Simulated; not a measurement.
U2+, configuration [Rn] 5f4.

Calculated with a radial shooting solver on a logarithmic mesh with Libxc functionals: Dirac Kohn-Sham, LDA (Slater exchange, Perdew-Wang correlation), spin-unpolarised, spherical densities, finite nucleus; open shells fill j = l - 1/2 first; Fermi nuclear charge, rms radius 5.8571 fm.

Energy parts (eV):
total: -763285.53
kinetic: 932969.45
electron-nucleus: -1967783.83
Hartree: 284159.52
exchange-correlation: -12630.66

Orbitals (lengths in bohr, moments of r in powers of bohr; r(90%) holds 90 % of the orbital's charge):
\begin{tabular}{lrrrr}
orbital & occ. & eigenvalue (eV) & r(90%) & small-component weight \\ \hline
1s1/2 & 2 & -115569.4 & 0.0253 & 1.27e-01 \\
2s1/2 & 2 & -21594.54 & 0.0895 & 3.00e-02 \\
2p1/2 & 2 & -20852.32 & 0.0775 & 3.02e-02 \\
2p3/2 & 4 & -17029.54 & 0.0910 & 2.55e-02 \\
3s1/2 & 2 & -5456.828 & 0.218 & 1.03e-02 \\
3p1/2 & 2 & -5113.178 & 0.209 & 1.03e-02 \\
3p3/2 & 4 & -4232.594 & 0.235 & 8.89e-03 \\
3d3/2 & 4 & -3677.328 & 0.210 & 8.78e-03 \\
3d5/2 & 6 & -3498.439 & 0.217 & 8.44e-03 \\
4s1/2 & 2 & -1395.308 & 0.459 & 3.73e-03 \\
4p1/2 & 2 & -1239.473 & 0.462 & 3.64e-03 \\
4p3/2 & 4 & -1009.664 & 0.513 & 3.10e-03 \\
4d3/2 & 4 & -758.4192 & 0.521 & 2.90e-03 \\
4d5/2 & 6 & -716.1242 & 0.537 & 2.77e-03 \\
4f5/2 & 6 & -385.6126 & 0.546 & 2.43e-03 \\
4f7/2 & 8 & -374.5948 & 0.554 & 2.38e-03 \\
5s1/2 & 2 & -316.6400 & 0.944 & 1.20e-03 \\
5p1/2 & 2 & -255.8728 & 0.990 & 1.11e-03 \\
5p3/2 & 4 & -201.2825 & 1.10 & 9.25e-04 \\
5d3/2 & 4 & -111.9426 & 1.27 & 7.30e-04 \\
5d5/2 & 6 & -103.8976 & 1.31 & 6.89e-04 \\
6s1/2 & 2 & -57.8243 & 2.12 & 2.84e-04 \\
6p1/2 & 2 & -40.5629 & 2.41 & 2.24e-04 \\
6p3/2 & 4 & -31.9800 & 2.76 & 1.71e-04 \\
5f5/2 & 4 & -13.6752 & 2.54 & 2.75e-04 \\
5f7/2 & 0 & -12.9090 & 2.64 & 2.60e-04 \\
\end{tabular}

The highest occupied level is 5f5/2 at -13.675 eV. The electron density at the nucleus is 6.108e+06 e/bohr^3. Summed over all electrons, <r^2> = 58.25 bohr^2, which gives a Langevin (diamagnetic) susceptibility term of -46.1 x 10^-6 cm^3/mol. The density falls to 0.001 e/bohr^3 at r = 3.85 bohr. For comparison, the ionisation energy in NIST's Atomic Spectra Database is 19.8 eV (measured). In exact Kohn-Sham theory the highest level is minus the ionisation energy, but local and semilocal functionals leave it too shallow, through self-interaction and a potential that decays too fast; potentials with the right tail come closer.

Beside tabulated values, note that spin-unpolarised runs miss the spin-polarisation part of the exchange energy of open shells.

Time and hardware: the run behind this needed 0.19 s of wall time on one thread (processor not recorded).
